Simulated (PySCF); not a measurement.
C₂H₆F₂Si, SMILES C[C@@H](F)[SiH2]F. Atoms are numbered in the order given.

```xyz
11

C     -1.9741     0.4937     0.5270
C     -0.8062     0.0977    -0.3611
F     -0.4384     1.1923    -1.1528
Si     0.7223    -0.4182     0.6262
F      1.8689    -0.9703    -0.3897
H     -2.3280    -0.3712     1.1104
H     -2.8101     0.8633    -0.0865
H     -1.6867     1.2937     1.2283
H     -1.1124    -0.7152    -1.0453
H      1.2619     0.7599     1.3523
H      0.3704    -1.5216     1.5613
```

Geometry: ωB97X-D3(BJ)/def2-SVP. The structure was generated by enumeration; whether it is a known compound was not checked. The values are those of a single conformer.

Two levels are set side by side: PBE/pcSseg-1 (PySCF) and KT2/pcSseg-1 (PySCF). GIAO shifts against CFCl3 (¹⁹F), TMS (²⁹Si), TMS (¹H), TMS (¹³C) at the same level; non-relativistic, no solvent, atoms listed together averaged. Differences are taken from unrounded values.

```
quantity                    PBE
-----------------------  ------
δ(¹³C) of C1 (ppm)         17.7
δ(¹³C) of C2 (ppm)         92.1
δ(¹⁹F) of F3 (ppm)       -265.2
δ(²⁹Si) of Si4 (ppm)        5.6
δ(¹⁹F) of F5 (ppm)       -250.7
δ(¹H) of H9 (ppm)          5.26
δ(¹H) of H10, H11 (ppm)    5.42
```

Task: These are the PBE values. What does KT2 give? (An estimate is asked for; the answer gives what the named calculation found.)

Result: 
```json
[
 {"quantity": "δ(¹³C) of C1 (ppm)", "KT2": "17.5", "PBE minus KT2": "0.2"},
 {"quantity": "δ(¹³C) of C2 (ppm)", "KT2": "89.2", "PBE minus KT2": "2.9"},
 {"quantity": "δ(¹⁹F) of F3 (ppm)", "KT2": "-268.6", "PBE minus KT2": "3.4"},
 {"quantity": "δ(²⁹Si) of Si4 (ppm)", "KT2": "5.7", "PBE minus KT2": "-0.1"},
 {"quantity": "δ(¹⁹F) of F5 (ppm)", "KT2": "-260.1", "PBE minus KT2": "9.3"},
 {"quantity": "δ(¹H) of H9 (ppm)", "KT2": "5.23", "PBE minus KT2": "0.03"},
 {"quantity": "δ(¹H) of H10, H11 (ppm)", "KT2": "5.36", "PBE minus KT2": "0.05"}
]
```

Rough cost on one machine, each run with all the roots and properties that it gave: KT2 against PBE within a factor of 2.
